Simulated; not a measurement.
All-electron atom: N6+ in 1s1.

Calculated with a radial shooting solver on a logarithmic mesh with Libxc functionals: non-relativistic Kohn-Sham, revPBE, spin-polarised, spherical densities, point nucleus; open shells are filled with parallel spins first.

Energy parts (eV):
part                     energy
total                  -666.489
kinetic                 666.318
electron-nucleus      -1332.978
Hartree                  59.399
exchange-correlation    -59.228

Orbitals (lengths in bohr, moments of r in powers of bohr; r(max) is where P^2 peaks):
orbital  occ.  eigenvalue (eV)  <1/r>    <r^2>     <r>  r(max)
1s up       1        -622.7594  6.998  0.06182  0.2150  0.1424

The highest occupied level is 1s up at -622.76 eV. The density falls to 0.001 e/bohr^3 at r = 0.84 bohr.

The run behind this took 0.05 s (wall time) on one thread (processor not recorded).
